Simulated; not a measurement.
Reactions of `OCB[SiH3]`.

Computed with an electronic-structure code on PBE0-D4/def2-TZVP structures; ΔE is electronic, products minus reactants. CCSD(T)/CBS adds triple-zeta CCSD(T) − MP2 to the extrapolated MP2 energy (def2 sets, frozen cores). This one scheme is used for every species. For Ga outer-core shells are correlated without core-valence functions, which leaves a few kJ/mol of doubt a bond. Scalar relativity is left out up to krypton. One conformer a species, not always the lowest. Close contacts that the SMILES don't draw, and that count in the energies: O···B 1.68 Å in `BCO`.

Question: Order these by ΔE at CCSD(T)/CBS, lowest first. (Best estimate.)
A. `OCB[SiH3]` + `OBS` → `OBS[SiH3]` + `BCO`
B. `OCB[SiH3]` + `BS` → `BSCB[SiH3]` + H₂O
C. `OCB[SiH3]` + H–F → `OCBF` + SiH₄
D. `OCB[SiH3]` + `OCS` → `[SiH3]BOCS` + CH₃OH
E. `OCB[SiH3]` → `BCO` + `[SiH2]`
F. `OCB[SiH3]` → `BO[SiH2]C`
G. `OCB[SiH3]` + `OB(F)F` → `FB(F)O[SiH3]` + `BCO`
H. `OCB[SiH3]` + `C=[CH][GaH2]` → `[SiH3]/C=[CH]\[GaH2]` + `BCO`

Answer: F (-83.1 kcal/mol), C (-39.0 kcal/mol), D (-35.5 kcal/mol), G (-25.0 kcal/mol), A (-16.5 kcal/mol), B (-13.6 kcal/mol), H (-3.7 kcal/mol), E (+52.1 kcal/mol).

Largest T1 diagnostic: 0.015, for `BS`.

Wall-clock times of runs on species here (2 to 13 atoms): PBE0-D4/def2-TZVP relaxation (19 runs), 0.76 to 98 s each; PBE0-D4/def2-TZVP vibrational analysis (16 runs), 0.8 s to 3.1 min each. They ran on 2 to 4 threads of various AMD EPYC, Arm Neoverse and Intel Xeon processors (where recorded). Some hosts were shared with other jobs. The program was a development build.
